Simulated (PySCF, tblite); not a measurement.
Isomers of C3HCl3F3 (doublet state), one GFN2-xTB conformer each. Single-point energies are computed at B3LYP/pcH-1 (PySCF, gas phase, no added dispersion term), electronic only. GFN2-xTB treats the open shell by occupation alone, and not every SCF solution was tested for stability.

| SMILES | GFN2-xTB relative energy (kcal/mol) |
| --- | --- |
| F[C](F)[C@H](F)C(Cl)(Cl)Cl | 4.1 |
| F[C](C(F)F)C(Cl)(Cl)Cl | 0.0 |

Conformers: `[F:1][C:2]([F:3])[C@H:4]([F:5])[C:6]([Cl:7])([Cl:8])[Cl:9]` (doublet state) with F1–C2–C4–F5 73°; `[F:1][C:2]([CH:3]([F:4])[F:5])[C:6]([Cl:7])([Cl:8])[Cl:9]` (doublet state) with F1–C2–C3–F4 -117°.

Task: What does B3LYP/pcH-1 give for the same structures?

Result: 
```csv
SMILES,B3LYP/pcH-1 E (Eh),B3LYP/pcH-1 (kcal/mol),GFN2-xTB (kcal/mol),point group
F[C](C(F)F)C(Cl)(Cl)Cl,-1794.97659,0.0,0.0,C1
F[C](F)[C@H](F)C(Cl)(Cl)Cl,-1794.97220,2.8,4.1,C1
```

Both levels put the same isomer lowest. Neighbours under 5.0 kcal/mol apart (F[C](C(F)F)C(Cl)(Cl)Cl and F[C](F)[C@H](F)C(Cl)(Cl)Cl) can change places with a better method, another conformer or zero-point energy.

Task: What happens when harmonic zero-point energies from GFN2-xTB frequencies are added?

Result: 
```tsv
SMILES	ZPE (kcal/mol)	electronic (kcal/mol)	with ZPE (kcal/mol)
F[C](C(F)F)C(Cl)(Cl)Cl	22.5	0.0	0.0
F[C](F)[C@H](F)C(Cl)(Cl)Cl	22.8	2.8	3.0
```

The zero-point energies span 0.3 kcal/mol. The order is unchanged.

Wall times with 10 atoms in the input: PySCF (2 runs), 2 to 3.2 min each. They ran on one thread of Arm Neoverse V2 or Intel Xeon at 2.5 GHz. The times give a sense of scale. The hosts were shared with other jobs, which can slow a run.
